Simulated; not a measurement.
Program: an electronic-structure code.

Input:

```yaml
crystal:
  lattice:
    - [5.727565, 0.0, 0.0]
    - [0.0, 8.591347, 0.0]
    - [0.0, 0.0, 21.1]
  atoms:
    - { symbol: Al, position: [0.0, 0.0, 0.0473934] }
    - { symbol: Al, position: [0.5, 0.0, 0.0473934] }
    - { symbol: Al, position: [0.0, 0.3333333, 0.0473934] }
    - { symbol: Al, position: [0.5, 0.3333333, 0.0473934] }
    - { symbol: Al, position: [0.0, 0.6666667, 0.0473934] }
    - { symbol: Al, position: [0.5, 0.6666667, 0.0473934] }
    - { symbol: Al, position: [0.2499906, 0.16657498, 0.14627845] }
    - { symbol: Al, position: [0.74997392, 0.16658896, 0.14625917] }
    - { symbol: Al, position: [0.24997755, 0.4999883, 0.14624417] }
    - { symbol: Al, position: [0.74999266, 0.49998104, 0.14631493] }
    - { symbol: Al, position: [0.24999144, 0.83338332, 0.14627082] }
    - { symbol: Al, position: [0.74997101, 0.83338624, 0.14625716] }
    - { symbol: Al, position: [5.969e-05, -3.02e-05, 0.23913441] }
    - { symbol: Al, position: [0.49989309, -3.429e-05, 0.23914063] }
    - { symbol: Al, position: [6.944e-05, 0.33320441, 0.23916599] }
    - { symbol: Al, position: [0.49985841, 0.33320077, 0.23916382] }
    - { symbol: Al, position: [6.363e-05, 0.6667677, 0.23916397] }
    - { symbol: Al, position: [0.49986174, 0.6667741, 0.23916392] }
    - { symbol: Al, position: [0.24995345, 0.166439, 0.33210834] }
    - { symbol: Al, position: [0.74997679, 0.16634803, 0.33202727] }
    - { symbol: Al, position: [0.24994312, 0.49999728, 0.33194088] }
    - { symbol: Al, position: [0.74992296, 0.49999536, 0.33210377] }
    - { symbol: Al, position: [0.24994622, 0.83353268, 0.33211017] }
    - { symbol: Al, position: [0.74998122, 0.83359133, 0.33203364] }
    - { symbol: Al, position: [-0.00013843, -4.366e-05, 0.43108834] }
    - { symbol: Al, position: [0.50000071, -4.205e-05, 0.43104993] }
    - { symbol: Al, position: [-3.814e-05, 0.33308826, 0.43091172] }
    - { symbol: Al, position: [0.499998, 0.33315648, 0.43088343] }
    - { symbol: Al, position: [-6.087e-05, 0.66686148, 0.43094754] }
    - { symbol: Al, position: [0.50001631, 0.66679696, 0.43092432] }
    - { symbol: Cl, position: [0.24753539, 0.49811119, 0.61005892] }
    - { symbol: H, position: [0.2498, 0.49575615, 0.54830574] }
basis:
  ecutwfc: 420.0
kpoints:
  mp_grid: { grid: [4, 3, 1] }
hamiltonian:
  xc: pbe
  pseudopotentials: { kind: paw, paw: { folder: soft_1 } }
scf:
  occupations: { method: gaussian, width: 0.05 }
  lower_state_search: "off"
  max_iter: 55
neb:
  images: 5
  f_tol: 0.05
  initial_path: idpp
  max_iterations: 8
  spring: 2.0
  constraints: [{ sites: [0, 1, 2, 3, 4, 5] }]
  final_atoms:
    - { symbol: H, position: [0.50056466, 0.8400637, 0.48143454] }
    - { symbol: Cl, position: [0.50092653, 0.48907552, 0.52343282] }
    - { symbol: Al, position: [0.49995308, 0.66826926, 0.43525248] }
    - { symbol: Al, position: [0.00025835, 0.66811513, 0.42697166] }
    - { symbol: Al, position: [0.50022982, 0.32114308, 0.43270069] }
    - { symbol: Al, position: [0.00061314, 0.33063725, 0.42640588] }
    - { symbol: Al, position: [0.49997303, 0.0030189, 0.42956413] }
    - { symbol: Al, position: [-0.00012619, 0.00410007, 0.4270499] }
    - { symbol: Al, position: [0.74623282, 0.83364187, 0.33261576] }
    - { symbol: Al, position: [0.253645, 0.83374399, 0.33253356] }
    - { symbol: Al, position: [0.7472454, 0.50030146, 0.33526953] }
    - { symbol: Al, position: [0.25331509, 0.50021187, 0.33515799] }
    - { symbol: Al, position: [0.75066131, 0.16767786, 0.32910707] }
    - { symbol: Al, position: [0.24946327, 0.16764849, 0.32902516] }
    - { symbol: Al, position: [0.50029615, 0.66521391, 0.2406864] }
    - { symbol: Al, position: [0.00013423, 0.6648387, 0.24088534] }
    - { symbol: Al, position: [0.50027039, 0.33687026, 0.23923065] }
    - { symbol: Al, position: [-3.027e-05, 0.33677674, 0.23988516] }
    - { symbol: Al, position: [0.50025936, -0.00273544, 0.23815595] }
    - { symbol: Al, position: [2.071e-05, -0.00194274, 0.23907536] }
    - { symbol: Al, position: [0.74928177, 0.83076909, 0.14602312] }
    - { symbol: Al, position: [0.25101712, 0.83080479, 0.14605223] }
    - { symbol: Al, position: [0.7473682, 0.49959272, 0.14626317] }
    - { symbol: Al, position: [0.25288572, 0.49954792, 0.14631549] }
    - { symbol: Al, position: [0.74902103, 0.16807953, 0.14625284] }
    - { symbol: Al, position: [0.25121469, 0.1680838, 0.14631848] }
    - { symbol: Al, position: [0.49999999, 0.6666667, 0.04739336] }
    - { symbol: Al, position: [0.0, 0.6666667, 0.04739336] }
    - { symbol: Al, position: [0.49999999, 0.33333335, 0.04739336] }
    - { symbol: Al, position: [0.0, 0.33333335, 0.04739336] }
    - { symbol: Al, position: [0.49999999, 0.0, 0.04739336] }
    - { symbol: Al, position: [0.0, 0.0, 0.04739336] }
  order_check: true
```

Command:

```bash
$ dft run input.yaml --threads 4 --pin off --max-ram 10240MiB --backend cpu --events-out ev --progress --plain --runs-dir out
```

Problem. Does this input run?

Solution. The input was rejected before any iteration.

```
Error: 16 input errors — fix all and re-run
  1. invalid value for `neb.final_atoms`: atom 0 is H but atom 0 of crystal.atoms is Al — the final endpoint must list the same atoms in the same order
  2. invalid value for `neb.final_atoms`: atom 1 is Cl but atom 1 of crystal.atoms is Al — the final endpoint must list the same atoms in the same order
  3. invalid value for `neb.final_atoms`: atom 2 component x is constrained but differs between the endpoints (Δ = 2.864e0 Å) — what is held must be identical in both
  4. invalid value for `neb.final_atoms`: atom 2 component y is constrained but differs between the endpoints (Δ = 2.878e0 Å) — what is held must be identical in both
  5. invalid value for `neb.final_atoms`: atom 2 component z is constrained but differs between the endpoints (Δ = 8.184e0 Å) — what is held must be identical in both
  6. invalid value for `neb.final_atoms`: atom 3 component x is constrained but differs between the endpoints (Δ = -2.862e0 Å) — what is held must be identical in both
  7. invalid value for `neb.final_atoms`: atom 3 component y is constrained but differs between the endpoints (Δ = 2.876e0 Å) — what is held must be identical in both
[...]
 14. invalid value for `neb.final_atoms`: atom 5 component z is constrained but differs between the endpoints (Δ = 7.997e0 Å) — what is held must be identical in both
 15. invalid value for `neb.final_atoms`: atom 30 is Al but atom 30 of crystal.atoms is Cl — the final endpoint must list the same atoms in the same order
 16. invalid value for `neb.final_atoms`: atom 31 is Al but atom 31 of crystal.atoms is H — the final endpoint must list the same atoms in the same order
```

Run time: the PBE path search behind this (32 atoms in its input) lasted 0.02 s of wall time on 4 threads of Arm Neoverse V2. The host was shared with other jobs. The program was a development build.
